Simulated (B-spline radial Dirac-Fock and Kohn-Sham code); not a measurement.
# EELS cross sections of the No P1 (6s) edge

System: atomic nobelium in the configuration [Rn] 5f14 7s2. Method: the first Born approximation with generalised oscillator strengths from a Dirac-Hartree-Slater potential (longitudinal and transverse terms; continuum final states only, so no white lines or fine structure). Computed with a radial atomic solver. The edge is taken at 68.39 eV (orbital energy of the model).

The run's input, task.json:

```json
{"items": [{
  "Z": 102,
  "q": 0,
  "cfg": [[1, 0, 2], [2, 0, 2], [2, 1, 6], [3, 0, 2], [3, 1, 6], [3, 2, 10], [4, 0, 2], [4, 1, 6], [4, 2, 10], [4, 3, 14], [5, 0, 2], [5, 1, 6], [5, 2, 10], [5, 3, 14], [6, 0, 2], [6, 1, 6], [7, 0, 2]],
  "A": 259,
  "rrms": 5.8989,
  "do": "eels",
  "beams": [[60, 20], [80, 10], [80, 50], [80, 100], [100, 5], [100, 10], [120, 5], [200, 5], [200, 20], [300, 5], [300, 10], [300, 20], [300, 50], [300, 100]]
}]}
```

Run with: `python xray2_run.py task.json out`

Partial cross sections σ(β, Δ) in barn, integrated over a window Δ above the edge and up to the collection semi-angle β, for parallel illumination:

```csv
E₀ (kV),β (mrad),Δ = 25 eV,Δ = 50 eV,Δ = 100 eV,Δ = 200 eV,Δ = 300 eV
60,20,20000,26000,29500,30900,31300
80,10,9680,12300,13900,14600,14800
80,50,?,?,?,?,?
80,100,24000,34000,44500,52100,55200
100,5,5220,6660,7550,7970,8090
100,10,9250,11800,13300,14000,14200
120,5,5020,6410,7260,7680,7800
200,5,4700,6000,6800,7190,7310
200,20,12600,17600,21800,23700,24000
300,5,4760,6080,6880,7270,7390
300,10,8470,11200,13000,13700,13900
300,20,10500,14800,18900,21300,21800
300,50,10500,14900,19400,22600,24000
300,100,10500,14900,19400,22600,24000
```

**Question.** Give the row for 80 kV and 50 mrad.

**Answer.** 23900 b for 25 eV, 33900 b for 50 eV, 44100 b for 100 eV, 50600 b for 200 eV, 52400 b for 300 eV.
